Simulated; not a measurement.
Reactions of `C#C[O][Zn][CH3]`.

Isolated molecules relaxed with PBE0-D4/def2-TZVP; ΔE leaves out vibrations. CCSD(T)/CBS is the MP2 limit (def2-TZVPP, def2-QZVPP) plus CCSD(T) − MP2 in def2-TZVPP, frozen cores. This one scheme is used for every species. DFT in def2-TZVPP. B3LYP here is the variant with VWN-RPA as its local correlation; programs differ in this. Elements past krypton have def2 core potentials. For Te outer-core shells are correlated without core-valence functions, which leaves a few kJ/mol of doubt a bond. Scalar relativity is left out up to krypton. One conformer a species, not always the lowest.

| reaction | CCSD(T)/CBS(def2) (kJ/mol) |
| --- | --- |
| `C#C[O][Zn][CH3]` + `CCN` → `[CH3][Zn][NH2]` + `C#COCC` | 59 |
| `C#C[O][Zn][CH3]` + `F[SiH2]P` → `[CH3][Zn][PH2]` + `C#CO[SiH2]F` | -55 |
| `C#C[O][Zn][CH3]` + H₂Te → `[CH3][Zn][TeH]` + `C#CO` | -44 |
| `C#C[O][Zn][CH3]` + `O=CCO` → `[CH3][Zn][CH2]O` + `C#COC=O` | ? |
| `C#C[O][Zn][CH3]` + `CNC` → `[CH3][Zn][N](C)C` + `C#CO` | ? |
| `C#C[O][Zn][CH3]` + PH₃ → `[CH3][Zn][PH2]` + `C#CO` | 33 |

Q: Fill in the missing values. (Best estimate.)

A: The calculation gave: `C#C[O][Zn][CH3]` + `O=CCO` → `[CH3][Zn][CH2]O` + `C#COC=O`: +128.0 kJ/mol; `C#C[O][Zn][CH3]` + `CNC` → `[CH3][Zn][N](C)C` + `C#CO`: +77.5 kJ/mol.

Largest T1 diagnostic: 0.016, for `C#COC=O`.

Wall times of runs on species here (3 to 14 atoms): PBE0-D4/def2-TZVPP single point (16 runs), 0.25 to 11 s each on 2 to 4 threads; PBE0-D4/def2-TZVP vibrational analysis (13 runs), 1.5 s to 4.3 min each on 2 to 4 threads, plus one NVIDIA H100 GPU for 2 of the runs. They ran on various AMD EPYC, Arm Neoverse and Intel Xeon processors (where recorded). Some hosts and some GPUs were shared, so the times are rough. The program was a development build.
